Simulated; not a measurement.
Reactions of `NC[SiH2][SiH3]`.

Computed with an electronic-structure code on PBE0-D4/def2-TZVP structures; ΔE is electronic, products minus reactants. CCSD(T)/CBS adds triple-zeta CCSD(T) − MP2 to the extrapolated MP2 energy (def2 sets, frozen cores). This one scheme is used for every species. DFT in def2-TZVPP. B3LYP here is the variant with VWN-RPA as its local correlation; programs differ in this. Triplets are unrestricted, without spin–orbit coupling. For Br, Se outer-core shells are correlated without core-valence functions, which leaves a few kJ/mol of doubt a bond. Scalar relativity is left out up to krypton. Each species was taken in one conformer, which may not be the lowest.

```tsv
reaction	CCSD(T)/CBS(def2) (kJ/mol)
`NC[SiH2][SiH3]` + `O=C(O)O` → `O=C(O)O[SiH2][SiH3]` + CH₃NH₂	?
`NC[SiH2][SiH3]` + H₂S → `NC[SiH2]S` + SiH₄	-61
`NC[SiH2][SiH3]` + `O[SiH2]F` → `O[SiH](F)[SiH2][SiH3]` + CH₃NH₂	-10
`NC[SiH2][SiH3]` + `BrC1O[SiH2]1` → `[SiH3]C1(Br)O[SiH2]1` + `NC[SiH3]`	-4
`NC[SiH2][SiH3]` + NH₃ → `NC[SiH2]N` + SiH₄	-50
`NC[SiH2][SiH3]` + CH₃OH → `COCN` + `[SiH3][SiH3]`	26
`NC[SiH2][SiH3]` + `NCF` → `FCN[SiH2][SiH3]` + CH₃NH₂	?
`NC[SiH2][SiH3]` → `NC[SiH3]` + `[SiH2]`	237
`NC[SiH2][SiH3]` → `[CH2]` (triplet) + `N[SiH2][SiH3]`	341
`NC[SiH2][SiH3]` + `C[SeH]` → `[SiH3][SiH2]C[SeH]` + CH₃NH₂	?
```

(1) Fill in the missing values. (Estimate.)

Largest T1 diagnostic: 0.015, for `O=C(O)O[SiH2][SiH3]`.

Results:

(1) Computed: `NC[SiH2][SiH3]` + `O=C(O)O` → `O=C(O)O[SiH2][SiH3]` + CH₃NH₂: -94.6 kJ/mol; `NC[SiH2][SiH3]` + `NCF` → `FCN[SiH2][SiH3]` + CH₃NH₂: -50.8 kJ/mol; `NC[SiH2][SiH3]` + `C[SeH]` → `[SiH3][SiH2]C[SeH]` + CH₃NH₂: -16.3 kJ/mol.

Wall-clock times of runs on species here (3 to 13 atoms): PBE0-D4/def2-TZVPP single point (24 runs), 0.25 to 7.5 s each on 2 to 4 threads, plus one NVIDIA H100 GPU for one of the runs; PBE0-D4/def2-TZVP vibrational analysis (18 runs), 0.9 s to 3.7 min each on 2 to 4 threads. They ran on various AMD EPYC, Arm Neoverse and Intel Xeon processors (where recorded). Some hosts and some GPUs were shared, so the times are rough. The program was a development build.
